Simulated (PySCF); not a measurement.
Si(vinyl)3I, C6H9ISi.
Geometry (PBE0-D3(BJ)/def2-SVP, Å), atoms numbered from 1 in this order:
```xyz
17
C6H9ISi angstrom
Si    -0.0386   -0.0834   -0.0207
C     -0.2755    0.0534    1.8277
C     -1.0076   -0.7522    2.6025
H      0.2471    0.8953    2.3062
H     -1.5501   -1.6093    2.1879
H     -1.0957   -0.5928    3.6827
C      1.7853   -0.2061   -0.4091
C      2.4061   -1.2058   -1.0419
H      2.3929    0.6483   -0.0748
H      1.8611   -2.0857   -1.4018
H      3.4855   -1.1889   -1.2285
C     -0.7531    1.4299   -0.8527
C     -1.7149    1.4606   -1.7799
H     -0.3189    2.3876   -0.5283
H     -2.1907    0.5442   -2.1466
H     -2.0695    2.4025   -2.2127
I     -1.1919   -2.0982   -0.8497
```

The closed-shell ground state was solved at several levels (PySCF, density fitting, gas phase). Atoms past krypton carry effective core potentials; spin–orbit coupling is left out.

| level | basis functions | HOMO (eV) | LUMO (eV) | gap (eV) | dipole (D) |
| --- | --- | --- | --- | --- | --- |
| B3LYP/def2-SVPD | 251 | -7.26 | -1.06 | 6.20 | 1.82 |
| B3LYP/pcSseg-1 (def2-TZVP on I) | 221 | -7.29 | -0.98 | 6.31 | 1.71 |

Question: Estimate the row for PBE0/pcSseg-1 (def2-TZVP on I), a basis of 221 functions; the other rows only guide the guess.

Answer: HOMO -7.57 eV, LUMO -0.79 eV, gap 6.78 eV, dipole 1.68 D.

Question: Over all these levels, which gives the widest orbital gap and which the narrowest?

Answer: PBE0/pcSseg-1 (def2-TZVP on I) (global hybrid, 25 % exact exchange) has the widest, 6.78 eV, and B3LYP/def2-SVPD (global hybrid, 20 % exact exchange) the narrowest, 6.20 eV. Functional and basis both differ between the two, so the spread mixes both effects.

Question: How far do the dipole and the HOMO energy spread over the levels?

Answer: The dipole runs from 1.68 to 1.82 D (mean 1.74 D) and the HOMO from -7.57 to -7.26 eV.

One conformer stands for the species.

Wall-clock times with 17 atoms in the input: B3LYP/pcSseg-1 I:def2-TZVP NMR shielding, 21 s; PBE0/pcSseg-1 I:def2-TZVP NMR shielding, 28 s; TDDFT B3LYP/def2-SVPD, 40 s. They ran on one thread of AMD EPYC 9R45. This isn't a like-for-like benchmark. The hosts were shared, so the times are rough.
